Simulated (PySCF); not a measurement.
## A geometry optimisation of C2H3BZn with B3LYP-D3(BJ)/def2-SVP

The starting geometry of this gas-phase singlet was optimised with GFN2-xTB.

```yaml
atoms:
  - { symbol: C, position_ang: [-0.3597, 1.2156, -2.5360] }
  - { symbol: C, position_ang: [-0.9174, 0.9664, -1.3484] }
  - { symbol: B, position_ang: [-1.7365, 0.5690, -2.5678] }
  - { symbol: Zn, position_ang: [-3.2193, 2.0872, -2.9440] }
  - { symbol: H, position_ang: [0.5789, 1.5756, -2.9124] }
  - { symbol: H, position_ang: [-0.6423, 1.0302, -0.3130] }
  - { symbol: H, position_ang: [-2.2605, -0.3786, -3.0137] }
```

Q: Where would you expect an optimisation with B3LYP-D3(BJ)/def2-SVP to take it?

A: It falls apart into C2H3B + Zn. Contacts that open: B3–Zn4 (2.16 → 3.24 Å).

The energy falls by 0.49 eV over 18 steps:

| step | E − E(last) (eV) |
| --- | --- |
| 1 | 0.486 |
| 3 | 0.209 |
| 5 | 0.037 |
| 7 | 0.008 |
| 9 | 0.002 |
| 10 | 0.001 |
| 12 | 0.000 |
| 14 | 0.000 |
| 16 | 0.000 |
| 18 | 0.000 |

Final geometry (Å):

```xyz
7

C    -0.2431    1.1094   -2.5083
C    -0.8108    0.8639   -1.3050
B    -1.4739    0.2883   -2.4959
Zn   -3.7600    2.4999   -3.0971
H     0.6178    1.6382   -2.9223
H    -0.6425    1.0929   -0.2507
H    -2.2883   -0.4035   -3.0217
```

The end wasn't checked by frequencies. Run with PySCF 2.14.0, 84 s on 2 threads of Intel(R) Xeon(R) Platinum 8488C (Sapphire Rapids), on a shared host.
